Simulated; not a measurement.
Gas-phase electronic energies from the program, PBE0-D4/def2-TZVP geometries. CBS: MP2 limit from def2 TZ/QZ plus the TZ coupled-cluster correction, frozen cores. This one scheme is used for every species. Functionals use def2-TZVPP. For Se outer-core shells are correlated without core-valence functions, which leaves a few kJ/mol of doubt a bond. Scalar relativity is left out up to krypton. One conformer a species, not always the lowest.

Consider the substitution at a C–N bond: `CC(N)=[Se]` + H₂S → `CC(S)=[Se]` + NH₃.

```
          level  ΔE (kJ/mol)
      r2SCAN-D4         37.5
        ωB97X-V         46.3
           PBE0         41.9
  HF/def2-TZVPP         64.2
CCSD/def2-TZVPP         39.7
 MP2/def2-QZVPP         22.7
   HF/CBS(def2)         63.8
 CCSD/CBS(def2)         35.7
```

Question: What does CCSD(T)/CBS give? (Best estimate.)

Answer: Computed: +29.4 kJ/mol. The listed levels differ from it by 8.1, 16.9, 12.5, 34.8, 10.3, -6.7, 34.4, 6.3 kJ/mol.

Largest T1 diagnostic among the species: 0.016.

From PBE to PBE0 (25 % exact exchange), in def2-TZVPP and without D4, ΔE moves by +6.9 kJ/mol. The D4 term adds −4.0 kJ/mol with B3LYP and −2.1 kJ/mol with PBE0; it sums over pairs of atoms, weighted by their polarisabilities, and B3LYP, whose exchange is more repulsive, gets the larger term.

CCSD(T)/CBS has its own doubt, a few kJ/mol and more with outer-core shells, so smaller differences from it don't rank the levels.

B3LYP here is the variant with VWN-RPA as its local correlation; programs differ in this.

Wall times of runs on species here (3 to 9 atoms): PBE0-D4/def2-TZVPP single point (4 runs), 0.25 to 3.3 s each; wB97X-V/def2-TZVPP single point (4 runs), 0.45 to 8 s each; PBE0-D4/def2-TZVP relaxation (4 runs), 0.6 to 63 s each; CCSD(T)/def2-TZVPP single point (4 runs), 0.3 s to 2 min each. They ran on 2 to 4 threads of AMD EPYC 7R13 or Arm Neoverse V1 (where recorded). Some hosts were shared, and the program was a development build.
